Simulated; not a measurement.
Values are calculated unless marked as measured or tabulated.
Task: The actinium ion Ac69+, configuration [Ar] 3d2 (the NIST ground configuration). Code: a radial shooting solver on a logarithmic mesh with Libxc functionals. Model: scalar-relativistic Kohn-Sham, PBE, spin-polarised, spherical densities, finite nucleus; open shells are filled with parallel spins first (spin-orbit coupling, left out, can overturn this in heavy ions); Fermi nuclear charge, rms radius 5.6697 fm. Some entries of the table are withheld. Estimate them.

orbital  occ.  eigenvalue (Ry)  <1/r> (bohr^-1)
1s up       1        -8270.609            115.7
1s down     1        -8270.598            115.7
2s up       1        -1849.218            27.43
2s down     1        -1848.226            27.44
2p up       3        -1618.598            23.30
2p down     3        -1617.765            23.31
3s up       1        -714.5983            10.73
3s down     1        -713.3757            10.71
3p up       3        -648.3371            9.560
3p down     3        -647.1335            9.546
3d up       2              (1)            8.909
3d down     0              (2)            8.901
4s up       0        -371.5835              (3)
4s down     0        -371.1333              (4)
4p up       0        -345.2946            5.069
4p down     0        -344.8556            5.063

Result: 
(1) 3d up eigenvalue (Ry): -597.6722
(2) 3d down eigenvalue (Ry): -596.1266
(3) 4s up <1/r> (bohr^-1): 5.527
(4) 4s down <1/r> (bohr^-1): 5.520

Timing: the run behind this needed 0.12 s of wall time on one thread (processor not recorded).
